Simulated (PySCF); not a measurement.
Numbering as in the mapped SMILES `[F:1][Si:2]1([Cl:3])[CH2:4][CH2:5][CH2:6]1`. Each H is labelled by its parent atom.

Geometry: PBE0-D3(BJ)/def2-SVP; GIAO shifts from PySCF, gas phase, non-relativistic, averaged over equivalent atoms.

At PBE0/pcSseg-0 (74 basis functions, 6.2 s wall time on 1 thread of an Arm Neoverse V1, shared host):
| atoms | δ (ppm) |
| --- | --- |
| F1 | -152.3 |
| Si2 | 55.0 |
| Cl3 | 59.0 |
| C4/C6 | 29.3 |
| C5 | 13.0 |
| Ha(C4)/Hb(C6) | 1.89 |
| Hb(C4)/Ha(C6) | 1.84 |
| Hb(C5) | 1.84 |
| Ha(C5) | 1.71 |

References, each an isolated molecule treated in the same way: $^{19}$F (σ = 178.37 ppm) vs CFCl3; $^{29}$Si (σ = 348.52 ppm), $^{13}$C (σ = 193.52 ppm), $^{1}$H (σ = 32.83 ppm) vs TMS; HCl for $^{35}$Cl (σ = 952.40 ppm).

What do these become at BHandHLYP/pcSseg-1?

Results:


| atoms | δ at BHandHLYP/pcSseg-1 | change |
| --- | --- | --- |
| F1 | -107.9 | +44.4 |
| Si2 | 21.8 | -33.2 |
| Cl3 | 81.7 | +22.7 |
| C4/C6 | 27.3 | -2.0 |
| C5 | 11.8 | -1.2 |
| Ha(C4)/Hb(C6) | 1.83 | -0.06 |
| Hb(C4)/Ha(C6) | 1.68 | -0.16 |
| Hb(C5) | 1.89 | +0.05 |
| Ha(C5) | 1.78 | +0.07 |

References, each an isolated molecule treated in the same way: $^{19}$F (204.31 ppm) against CFCl3; TMS for $^{29}$Si (358.43 ppm) and $^{13}$C (183.98 ppm) and $^{1}$H (31.44 ppm); $^{35}$Cl (941.73 ppm) against HCl.

The largest change is at F1 (fluorine bonded to Si). Cost: 146 basis functions, 15 s wall time on 1 thread of an Arm Neoverse V1, shared host.

Unscaled 19F shifts against computed CFCl3 carry errors that often reach 10 to 50 ppm.
